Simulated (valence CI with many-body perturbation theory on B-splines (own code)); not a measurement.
E1 line list for Cm XV

Method: configuration interaction combined with many-body perturbation theory (CI+MBPT): four valence electrons over a frozen Dirac-Fock core [Xe] 4f14 5d10, radial functions for each j: 7 s, 7 p, 7 d, 7 f, 4 g, 2 h, with the one-electron correlation potential Σ1, the two-electron term Σ2, the three-electron term Σ3, Breit, model QED; selected CI, second order for the rest, scaled by the run's own slope (own B-spline code, finite nucleus).

No measured levels were compared; by estimate terms of the open shell hold to a few per cent of their energy, and close levels can change places; configurations with another count of f electrons can be misplaced by thousands of cm⁻¹. Among the levels kept, up to 290 cm⁻¹ of a level comes from second order outside the variational space, and about a tenth of that is noise between levels of different J, which matters for small intervals.

Lines 51 to 100 of 557 in falling wavelength, among levels below 60.790 eV, chosen from the strongest by gf and those to the six lowest levels. Wavelengths and rates use the calculated energies, so an error of 3000 cm⁻¹ moves a line at 51.10 nm by 1.5 % and its rate by three times that or more. Electric multipoles are in the length gauge, E1 and E2 with the static RPA response of the core. Weak lines are less certain than strong ones. Lines between different terms over intervals too small for the method are left out, as are lines whose strength nearly cancels. Where a level lies close to another of its J and parity, the split of strength between their lines is uncertain. The highest levels of a list are the least certain.

Levels are named by their leading jj configuration (3d3/2^4 stands for four electrons in 3d with j = 3/2), which in mixed levels can hold well under half, so a name can repeat and another be missing. Letters in brackets count levels of one name in rising energy.

```
λ vac (nm)                           Upper                   Lower   A (s⁻¹)  log gf  Branch %
     51.10  (5f5/2 5f7/2 6s 6p1/2) J=3 [c]      (5f7/2^2 6s^2) J=4  6.29e+07   -1.76       3.1
     51.06      (5f5/2 5f7/2^2 6s) J=4 [a]  (5f5/2 6s^2 6p3/2) J=3  1.07e+08   -1.42      19.9
     51.00  (5f7/2 6s 6p1/2 6p3/2) J=5 [a]  (5f5/2 6s^2 6p3/2) J=4  1.51e+08   -1.19      40.3
     50.93      (5f5/2 5f7/2^2 6s) J=5 [c]  (5f5/2 6s^2 6p3/2) J=4  1.93e+08   -1.08      51.1
     50.92            (5f7/2^3 6s) J=4 [a]  (5f7/2 6s^2 6p3/2) J=4  1.07e+08   -1.43       4.3
     50.83  (5f5/2 5f7/2 6s 6p1/2) J=5 [d]  (5f5/2 5f7/2 6s^2) J=6  1.15e+08   -1.31       5.6
     50.78      (5f5/2 5f7/2^2 6s) J=5 [f]  (5f7/2 6s^2 6p3/2) J=5  7.25e+07   -1.51      36.4
     50.71  (5f5/2 5f7/2 6s 6p1/2) J=2 [c]  (5f5/2 5f7/2 6s^2) J=1  5.02e+08   -1.01      35.1
     50.68      (5f5/2 5f7/2^2 6s) J=3 [e]  (5f7/2 6s^2 6p3/2) J=4  8.47e+07   -1.64       0.6
     50.62  (5f5/2 5f7/2 6s 6p1/2) J=2 [a]  (5f5/2 5f7/2 6s^2) J=3  2.83e+08   -1.26      63.4
     50.56      (5f5/2 5f7/2^2 6s) J=3 [d]  (5f7/2 6s^2 6p3/2) J=3  7.14e+07   -1.72       3.9
     50.41  (5f5/2 5f7/2 6s 6p1/2) J=6 [d]  (5f5/2 5f7/2 6s^2) J=6  3.13e+08   -0.81      14.5
     50.41      (5f5/2^2 6s 6p1/2) J=1 [b]      (5f5/2^2 6s^2) J=0  1.27e+09   -0.84      66.7
     50.40            (5f7/2^3 6s) J=4 [b]  (5f7/2 6s^2 6p3/2) J=4  8.23e+07   -1.55       7.6
     50.39  (5f5/2 5f7/2 6s 6p1/2) J=2 [b]  (5f5/2 5f7/2 6s^2) J=2  2.98e+08   -1.25      20.5
     50.35  (5f5/2 5f7/2 6s 6p1/2) J=1 [c]  (6s^2 6p1/2 6p3/2) J=1  1.87e+08   -1.67       7.3
     50.34      (5f5/2^2 6s 6p1/2) J=1 [a]      (5f5/2^2 6s^2) J=2  1.77e+09   -0.69      82.7
     50.34      (5f5/2 5f7/2^2 6s) J=3 [b]  (5f5/2 6s^2 6p3/2) J=2  2.01e+08   -1.27      12.0
     50.27      (5f5/2 5f7/2^2 6s) J=4 [c]  (5f5/2 6s^2 6p3/2) J=4  5.40e+07   -1.73       6.9
     50.20      (5f5/2 5f7/2^2 6s) J=2 [b]  (5f5/2 6s^2 6p3/2) J=2  1.46e+08   -1.56       4.9
     50.17  (5f7/2 6s 6p1/2 6p3/2) J=2 [a]  (5f7/2 6s^2 6p3/2) J=3  3.32e+08   -1.20       5.2
     50.13  (5f5/2 5f7/2 6s 6p1/2) J=3 [c]  (5f5/2 5f7/2 6s^2) J=2  2.74e+08   -1.14      13.5
     50.09      (5f7/2^2 6s 6p1/2) J=2 [c]  (6s^2 6p1/2 6p3/2) J=2  8.16e+07   -1.81       4.2
     50.07  (5f5/2 5f7/2 6s 6p1/2) J=5 [b]  (5f5/2 5f7/2 6s^2) J=4  8.30e+08   -0.46      44.5
     50.03      (5f5/2^2 6s 6p1/2) J=2 [b]      (5f5/2^2 6s^2) J=2  1.43e+09   -0.57      82.8
     50.01  (5f5/2 6s 6p1/2 6p3/2) J=1 [c]  (5f7/2 6s^2 6p3/2) J=2  4.05e+08   -1.34       2.5
     50.00  (5f5/2 5f7/2 6s 6p1/2) J=4 [b]  (5f5/2 5f7/2 6s^2) J=4  2.81e+08   -1.02      24.6
     49.93      (5f5/2 5f7/2 6s 6p1/2) J=7      (5f7/2^2 6s^2) J=6  1.62e+09   -0.04      99.7
     49.92      (5f5/2 6s 6p1/2 6p3/2) J=0  (5f5/2 6s^2 6p3/2) J=1  1.09e+09   -1.39      71.2
     49.87      (5f7/2^2 6s 6p1/2) J=1 [b]      (5f7/2^2 6s^2) J=0  1.37e+09   -0.82      55.1
     49.85  (5f5/2 6s 6p1/2 6p3/2) J=4 [b]  (5f5/2 6s^2 6p3/2) J=4  2.43e+08   -1.09      16.6
     49.83      (5f5/2 5f7/2^2 6s) J=3 [c]  (5f5/2 6s^2 6p3/2) J=2  1.35e+08   -1.45      14.7
     49.79  (5f5/2 5f7/2 6s 6p1/2) J=4 [b]  (5f5/2 5f7/2 6s^2) J=3  4.57e+08   -0.82      40.0
     49.71            (5f7/2^3 6s) J=4 [a]  (5f7/2 6s^2 6p3/2) J=3  4.33e+08   -0.84      17.6
     49.61  (5f7/2 6s 6p1/2 6p3/2) J=3 [a]  (5f5/2 6s^2 6p3/2) J=4  6.12e+07   -1.80       1.1
     49.59            (5f7/2^3 6s) J=2 [b]  (5f7/2 6s^2 6p3/2) J=2  1.54e+08   -1.55       0.7
     49.58      (5f5/2 6s 6p1/2 6p3/2) J=5  (5f5/2 6s^2 6p3/2) J=4  8.41e+08   -0.47      50.4
     49.54  (5f5/2 5f7/2 6s 6p1/2) J=3 [a]      (5f5/2^2 6s^2) J=4  5.68e+07   -1.84       9.6
     49.53      (5f5/2 5f7/2^2 6s) J=4 [b]  (5f5/2 6s^2 6p3/2) J=3  4.03e+08   -0.88      38.0
     49.52  (5f5/2 6s 6p1/2 6p3/2) J=1 [b]  (5f5/2 6s^2 6p3/2) J=1  7.05e+08   -1.11      37.3
     49.48      (5f5/2 5f7/2^2 6s) J=3 [e]  (5f7/2 6s^2 6p3/2) J=3  1.46e+08   -1.43       1.0
     49.45  (5f5/2 5f7/2 6s 6p1/2) J=2 [c]  (5f5/2 5f7/2 6s^2) J=2  7.52e+08   -0.86      52.6
     49.42      (5f5/2 5f7/2^2 6s) J=5 [g]  (5f7/2 6s^2 6p3/2) J=4  5.77e+08   -0.63      36.0
     49.42  (5f7/2 6s 6p1/2 6p3/2) J=6 [a]  (5f7/2 6s^2 6p3/2) J=5  5.83e+08   -0.56      74.7
     49.33  (5f5/2 5f7/2 6s 6p1/2) J=5 [c]  (5f5/2 5f7/2 6s^2) J=4  6.07e+08   -0.61      26.4
     49.33      (5f7/2^2 6s 6p1/2) J=2 [a]  (5f5/2 5f7/2 6s^2) J=1  3.66e+08   -1.18      30.8
     49.26  (5f5/2 5f7/2 6s 6p1/2) J=3 [d]      (5f7/2^2 6s^2) J=4  9.56e+07   -1.61       4.3
     49.24          (5f5/2 6s 6p1/2^2) J=2  (5f5/2 6s^2 6p1/2) J=2  9.03e+08   -0.78      27.9
     49.21      (5f5/2^2 6s 6p1/2) J=3 [a]      (5f5/2^2 6s^2) J=4  1.52e+09   -0.41      84.3
     49.21            (5f7/2^3 6s) J=4 [b]  (5f7/2 6s^2 6p3/2) J=3  8.60e+07   -1.55       7.9
```

The calculation behind this took 4.7 min of wall time on one thread of Intel Xeon at 2.3 GHz. The host was shared with other jobs, which can slow a run.
